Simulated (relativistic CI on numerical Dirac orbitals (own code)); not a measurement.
**Slater and spin-orbit integrals, Am XXXVI**

Computed by Dirac-Coulomb-Breit CI, orbitals from a KLI potential per configuration, a model potential for QED, unscaled Slater integrals (own radial code, finite nucleus).

Slater integrals F^k, G^k are unscaled and averaged over j, outside the closed core [Kr]; ζ comes from projecting the Hamiltonian with its Breit term on Σ l·s of the shell.

- 4d10 4f13 5s: ζ(4f) = 32202, G^3(4f,5s) = 47521 cm⁻¹; <r>(4f) = 0.3167, <r^2>(4f) = 0.1154, <r>(5s) = 0.5664, <r^2>(5s) = 0.3577 (bohr units).
- 4d10 4f12 5s2: F^2(4f,4f) = 332180, F^4(4f,4f) = 216180, F^6(4f,4f) = 157970, ζ(4f) = 32739 cm⁻¹; <r>(4f) = 0.3146, <r^2>(4f) = 0.1138 (bohr units).
- 4d10 4f13 5p: ζ(4f) = 32274, F^2(4f,5p) = 133460, G^2(4f,5p) = 40384, G^4(4f,5p) = 38267, ζ(5p) = 504590 cm⁻¹; <r>(4f) = 0.3166, <r^2>(4f) = 0.1153, <r>(5p) = 0.6084, <r^2>(5p) = 0.4145 (bohr units).

Averages of the first 10 configurations, taken without configuration mixing, which lowers the lowest level and can move excited configurations by several eV; other configurations of the list can lie among them:

```
  Configuration  Parity  States  Average energy above the lowest level (eV)
      4d10 4f14    even       1                                         0.2
   4d10 4f13 5s     odd      28                                       201.2
  4d10 4f12 5s2    even      91                                       415.5
   4d10 4f13 5p    even      84                                       339.1
4d10 4f12 5s 5p     odd    1092                                       549.7
   4d10 4f13 5d     odd     140                                       497.9
  4d10 4f12 5p2    even    1365                                       691.6
4d10 4f12 5s 5d    even    1820                                       711.8
    4d9 4f14 5s    even      20                                       599.7
   4d9 4f13 5s2     odd     140                                       811.2
```

Time and hardware: the run behind this took 1.3 s of wall time on one thread (processor not recorded).
